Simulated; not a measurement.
Species: B3+. Configuration: 2s2 (not the ground configuration).

Method: non-relativistic Kohn-Sham, exchange-only r2SCAN, spin-polarised, spherical densities, point nucleus; meta-GGA in the generalised Kohn-Sham scheme; computed with a radial shooting solver on a logarithmic mesh with Libxc functionals.

Energy parts (eV):
| part | energy |
|---|---|
| total | -151.153 |
| kinetic | 151.153 |
| electron-nucleus | -320.841 |
| Hartree | 39.058 |
| exchange | -20.524 |

Orbitals (lengths in bohr, moments of r in powers of bohr):
| orbital | occ. | eigenvalue (eV) | <r^2> |
|---|---|---|---|
| 2s | 2 | -59.5445 | 1.852 |

The highest occupied level is 2s at -59.544 eV. The density falls to 0.001 e/bohr^3 at r = 2.61 bohr. Virial ratio -V/T = 2.00000. The electron density at the nucleus is 8.84 e/bohr^3.

Time and hardware: the run behind this took 0.03 s of wall time on one thread (processor not recorded).
